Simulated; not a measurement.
Task: All-electron calculation, scalar-relativistic Kohn-Sham, exchange-only LDA, spin-polarised, spherical densities, finite nucleus; open shells are filled with parallel spins first (spin-orbit coupling, left out, can overturn this in heavy ions); Fermi nuclear charge, rms radius of each element as measured or else 0.836 A^(1/3) + 0.57 fm. Program: a radial shooting solver on a logarithmic mesh with Libxc functionals. Response by self-consistent Sternheimer equations with the Hartree and adiabatic exchange-only LDA kernel, the relativistic mass of each level held fixed and spin-orbit coupling left out. For heavy and open-shell atoms this level of theory can miss by tens of per cent. Rank Hf+, Th+, Tm+, U, Pd2+, B3+, Lu2+, Tb2+ (NIST ground configurations) by static dipole polarisability, largest first.

Result: U 164.3, Th+ 85.97, Tm+ 61.00, Hf+ 51.07, Lu2+ 30.27, Tb2+ 11.25, Pd2+ 7.253, B3+ 0.02106 bohr^3.

Run times: 8 timed runs behind this took 0.11 to 2.7 s of wall time each (median 1.8 s), on one thread (processor not recorded).
